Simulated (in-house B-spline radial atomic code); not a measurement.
Radial electron density of Ra+, [Xe] 4f14 5d10 6s2 6p5 7s2. Method: Dirac-Hartree-Fock, average of configuration, Fermi nucleus of rms radius 5.7211 fm. Calculated with a B-spline radial code for spherical atoms.

Columns: r (bohr), 4πr²n(r) (electrons per bohr), bar.

```
0.000364    4.181 #
0.000461    5.967 ##
0.000584    8.453 ##
0.000739    11.86 ###
0.000936    16.52 ####
 0.00118    22.64 ######
  0.0015    30.97 ########
  0.0019    41.52 ###########
  0.0024    54.43 ##############
 0.00304    69.91 ##################
 0.00385    87.13 #######################
 0.00488    104.7 ############################
 0.00618    120.1 ################################
 0.00782    130.4 ##################################
  0.0099    133.3 ###################################
  0.0125    128.7 ##################################
  0.0159    120.5 ################################
  0.0201    117.4 ###############################
  0.0254    126.8 ##################################
  0.0322    148.1 #######################################
  0.0408    166.4 ############################################
  0.0516    164.2 ###########################################
  0.0654    144.1 ######################################
  0.0827    135.2 ####################################
   0.105    152.3 ########################################
   0.133    160.2 ##########################################
   0.168    128.4 ##################################
   0.213    97.01 ##########################
   0.269    106.2 ############################
   0.341    111.1 #############################
   0.431    77.33 ####################
   0.546    43.95 ############
   0.691    34.16 #########
   0.875    27.42 #######
    1.11    16.64 ####
     1.4    9.704 ###
    1.78    6.202 ##
    2.25    3.505 #
    2.85    1.667 
     3.6   0.9486 
    4.56   0.5865 
    5.78   0.2515 
    7.32  0.05935 
    9.26 0.006666 
    11.7 0.0003023 
    14.8 4.272e-06
```

On this grid the curve has 4 maxima, near 0.0099, 0.0408, 0.133, 0.341 bohr.

The 7s1/2 radial function P(r) = rR(r), positive near the nucleus, with its small component Q(r) (sign convention: Q ≈ (P' + κP/r)/2c):

```json
{"r (bohr)": "0.000227", "P": "0.00647", "Q": "-0.002077"}
{"r (bohr)": "0.000364", "P": "0.009257", "Q": "-0.0032"}
{"r (bohr)": "0.000584", "P": "0.01307", "Q": "-0.004698"}
{"r (bohr)": "0.000936", "P": "0.01811", "Q": "-0.006696"}
{"r (bohr)": "0.0015", "P": "0.02447", "Q": "-0.009309"}
{"r (bohr)": "0.0024", "P": "0.03171", "Q": "-0.01255"}
{"r (bohr)": "0.00385", "P": "0.03831", "Q": "-0.0162"}
{"r (bohr)": "0.00618", "P": "0.04045", "Q": "-0.01946"}
{"r (bohr)": "0.0099", "P": "0.03144", "Q": "-0.02057"}
{"r (bohr)": "0.0159", "P": "0.003802", "Q": "-0.0169"}
{"r (bohr)": "0.0254", "P": "-0.03846", "Q": "-0.006724"}
{"r (bohr)": "0.0408", "P": "-0.06134", "Q": "0.006703"}
{"r (bohr)": "0.0654", "P": "-0.007665", "Q": "0.01146"}
{"r (bohr)": "0.105", "P": "0.08286", "Q": "0.0002525"}
{"r (bohr)": "0.168", "P": "0.01367", "Q": "-0.008227"}
{"r (bohr)": "0.269", "P": "-0.123", "Q": "0.001683"}
{"r (bohr)": "0.431", "P": "0.06847", "Q": "0.004539"}
{"r (bohr)": "0.691", "P": "0.1397", "Q": "-0.003359"}
{"r (bohr)": "1.11", "P": "-0.2294", "Q": "-0.001233"}
{"r (bohr)": "1.78", "P": "-0.1272", "Q": "0.002365"}
{"r (bohr)": "2.85", "P": "0.4376", "Q": "0.0006443"}
{"r (bohr)": "4.56", "P": "0.5236", "Q": "-0.0008472"}
{"r (bohr)": "7.32", "P": "0.1721", "Q": "-0.0004112"}
{"r (bohr)": "11.7", "P": "0.01229", "Q": "-3.353e-05"}
```

Run time: the run behind this took 1.9 s of wall time on one thread (processor not recorded).
